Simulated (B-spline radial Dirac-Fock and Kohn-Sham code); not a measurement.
Neutral curium: differential elastic cross section for electrons at 2 keV

Level of theory: relativistic (Dirac) partial waves in the static field of the Dirac-Fock atom with Furness-McCarthy exchange, without polarisation or absorption potentials; an atomic code on a B-spline grid.

```
θ (°)  dσ/dΩ (Å²/sr)  Sherman function
    0            119             0.000
    1            107             0.000
    2           81.1             0.000
    3           54.6             0.000
    5           22.7            -0.001
    7           10.4            -0.001
   10           3.90            -0.002
   15           1.18             0.001
   20          0.549             0.012
   25          0.309             0.023
   30          0.192             0.019
   40         0.0851            -0.051
   50         0.0475            -0.097
   60         0.0363             0.036
   70         0.0289             0.192
   80         0.0163             0.244
   90        0.00624            -0.159
  100         0.0112            -0.377
  110         0.0276            -0.113
  120         0.0339             0.015
  130         0.0180             0.136
  140       0.000659             0.288
  150         0.0220            -0.211
  160         0.0969            -0.080
  170          0.187            -0.032
  180          0.227             0.000
```

Q: What integrated cross sections go with this distribution?

A: The total elastic cross section is 2.83 Å², the first transport cross section 0.423 Å² and the second, weighted with (3/2) sin²θ, 0.417 Å². The mean deflection is ⟨1 − cos θ⟩ = 0.150, and 6.3 % of the collisions scatter beyond 90°.

On this grid of angles the cross section has minima near 90°, 140°.

Phase shifts modulo π (rad) for κ = −1 to −5: 1.492, -0.722, 0.482, -1.338, 0.301.

Values without a named source are computed, but for edge energies of neutral atoms, which are taken from tables.
